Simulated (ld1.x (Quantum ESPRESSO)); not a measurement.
## Plane-wave convergence, ultrasoft potential for scandium

| Item | Value |
| --- | --- |
| Element | Sc |
| Generator | ld1.x (Quantum ESPRESSO) 7.5 |
| Type | ultrasoft |
| Functional | PBEsol |
| Relativity | scalar-relativistic |
| Frozen core | [Ar] |
| Valence charge | 3 |
| Reference configuration | 3d1 4s1 4p0 (charge +1) |
| Partial waves | 4s (bound): rcut 2.55, rcutus 3.05 bohr; 4s channel at 1.75 Ry: rcut 2.55, rcutus 3.05 bohr; 4p (bound, empty): rcut 2.50, rcutus 3.25 bohr; 4p channel at 0.2 Ry: rcut 2.50, rcutus 3.25 bohr; 3d (bound): rcut 2.10, rcutus 2.70 bohr; 3d channel at 0.5 Ry: rcut 2.10, rcutus 2.70 bohr |
| Local potential | all-electron potential smoothed inside 2.10 bohr (lloc = -1) |
| Core correction | none |
| Augmentation charge | PSQ, radius 1.80 bohr |

The pseudo-atom Hamiltonian at the reference potential is diagonalised in spherical Bessel functions j_l(qr) that vanish at 20 bohr, with q² up to the cutoff. All-electron valence levels (Ry): 4s -0.7145, 4p -0.4630, 3d -0.7335.

Question: How do the lowest levels (Ry) of each channel move with the cutoff, and are there ghosts?

Answer:

```json
{"cutoff (Ry)": "8", "s #1": "-0.7144", "p #1": "-0.4630", "d #1": "-0.6572", "f #1": "-0.0670", "Σ f·Δε (mRy)": "76.3"}
{"cutoff (Ry)": "10", "s #1": "-0.7145", "p #1": "-0.4630", "d #1": "-0.7137", "f #1": "-0.0670", "Σ f·Δε (mRy)": "19.8"}
{"cutoff (Ry)": "12", "s #1": "-0.7145", "p #1": "-0.4630", "d #1": "-0.7322", "f #1": "-0.0670", "Σ f·Δε (mRy)": "1.3"}
{"cutoff (Ry)": "15", "s #1": "-0.7145", "p #1": "-0.4631", "d #1": "-0.7330", "f #1": "-0.0670", "Σ f·Δε (mRy)": "0.5"}
{"cutoff (Ry)": "18", "s #1": "-0.7145", "p #1": "-0.4631", "d #1": "-0.7332", "f #1": "-0.0670", "Σ f·Δε (mRy)": "0.3"}
{"cutoff (Ry)": "21", "s #1": "-0.7145", "p #1": "-0.4631", "d #1": "-0.7334", "f #1": "-0.0670", "Σ f·Δε (mRy)": "0.1"}
{"cutoff (Ry)": "400", "s #1": "-0.7145", "p #1": "-0.4631", "d #1": "-0.7335", "f #1": "-0.0670", "Σ f·Δε (mRy)": "0.0"}
```

Result: no extra level below or beside the all-electron valence levels (s, p, d, f tested); 10 mRy is reached at 12 Ry and 1 mRy at 15 Ry.

Test run stopped at test 1 of 7 (negative rho).

Time and hardware: the run behind this needed 1.1 s (wall time) on one thread (processor not recorded).
